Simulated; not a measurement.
Results of a calculation; reference values are marked as such.
Species: Es3+. Configuration: [Rn] 5f9 6d1 (not the ground configuration). Code: a radial shooting solver on a logarithmic mesh with Libxc functionals. Model: scalar-relativistic Kohn-Sham, SCAN, spin-polarised, spherical densities, finite nucleus; open shells are filled with parallel spins first (spin-orbit coupling, left out, can overturn this in heavy ions); meta-GGA in the generalised Kohn-Sham scheme; Fermi nuclear charge, rms radius 5.85 fm (estimated from 0.836 A^(1/3) + 0.57 fm).

Normalised radial functions P(r) = r R(r), r in bohr:

```
   r/bohr * 5f down, o 6d up (the largest magnitude, 1.02, reaches the edge; | marks zero, & curves that meet)
 0.002056                             &
 0.002786                             &
 0.003806                             &
 0.005199                             &
 0.007103                             &
 0.009704                             &
  0.01315                             &
  0.01797                             *o
  0.02455                             *o
  0.03353                             * o
  0.04581                             |* o
  0.06209                             | * o
  0.08482                             |   o*
   0.1159                             | o      *
   0.1583                           o |            *
   0.2146                       o     |              *
   0.2931                        o    |         *
   0.4004                          *  | o
   0.5471           *                 |        o
   0.7474  *                          |      o
    1.013   *                     o   |
    1.384           * o               |
     1.89         o         *         |
    2.583             o           *   |
    3.528                    o       *|
    4.782                          o  *
    6.533                             &
    8.924                             &
```

5f down: eigenvalue -36.308 eV, 1 radial node at r = 0.376 bohr, <r> = 1.07 bohr, 90 % of the charge inside 1.68 bohr. 6d up: eigenvalue -25.935 eV, 3 radial nodes at r = 0.140, 0.367, 0.911 bohr, <r> = 2.20 bohr, 90 % of the charge inside 3.24 bohr.

The run behind this took 0.47 s on one thread (processor not recorded).
